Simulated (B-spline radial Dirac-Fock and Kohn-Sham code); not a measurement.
Scattering functions of La⁵¹⁺

System: the La⁵¹⁺ ion, [He] 2s2 2p2.

Level of theory: Dirac-Fock orbitals of the configuration average with a finite nucleus; an atomic code on a B-spline grid. f₀ is the Fourier transform of the spherical electron density, S the Waller-Hartree incoherent function, and s = sin θ/λ.

```csv
s (Å⁻¹),f₀,S
0,6.000,0.000
0.03,6.000,0.000
0.04,5.999,0.001
0.05,5.999,0.001
0.06,5.999,0.002
0.07,5.998,0.002
0.09,5.997,0.004
0.11,5.996,0.006
0.14,5.993,0.010
0.17,5.990,0.014
0.21,5.985,0.022
0.26,5.977,0.034
0.32,5.966,0.051
0.4,5.947,0.079
0.49,5.920,0.118
0.61,5.877,0.181
0.76,5.810,0.277
0.94,5.714,0.416
1.16,5.572,0.615
1.44,5.360,0.906
1.78,5.064,1.296
2.2,4.659,1.799
2.73,4.126,2.409
```

f₀ starts at the number of electrons, 6. The sum of ⟨r²⟩ over the electrons is 0.04564 bohr².

Values without a named source are computed, but for edge energies of neutral atoms, which are taken from tables.
